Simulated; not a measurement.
Problem. All-electron atom: Rf V in [Hg] 5f14 6p4 6d2 (not the ground configuration). All-electron calculation, non-relativistic Kohn-Sham, PBE, spin-unpolarised, spherical densities, point nucleus; relativity is left out, which matters for an element this heavy. Program: a radial shooting solver on a logarithmic mesh with Libxc functionals. Some entries of the table are withheld. Estimate them.

orbital  occ.  eigenvalue (eV)  <1/r> (bohr^-1)  <r^2> (bohr^2)
1s          2        -129628.0            103.4       0.0002819
2s          2        -23079.14            24.66        0.004288
2p          6        -22423.29            24.71        0.003138
3s          2        -6080.755            9.818         0.02536
3p          6        -5750.901            9.790         0.02299
3d         10        -5134.395            9.757         0.01719
4s          2        -1661.352              (1)          0.1091
4p          6        -1502.333            4.489          0.1081
4d         10        -1204.026            4.357          0.1041
4f         14        -785.3685            4.162         0.09130
5s          2        -402.2352            2.195          0.4332
5p          6        -335.7792            2.108          0.4626
5d         10        -216.7240            1.915          0.5436
6s          2         -89.0396           0.9408           2.088
5f         14         -71.7825            1.497          0.8934
6p          4              (2)           0.8499           2.527
6d          2         -39.8605           0.6500           4.218
7s          0         -31.5554           0.4270           9.661
7p          0         -26.0781           0.3820           12.10
6f          0         -17.5532           0.3528           13.41

Solution. 
(1) 4s <1/r> (bohr^-1): 4.558
(2) 6p eigenvalue (eV): -69.4145

Run time: the run behind this took 0.15 s on one thread (processor not recorded).
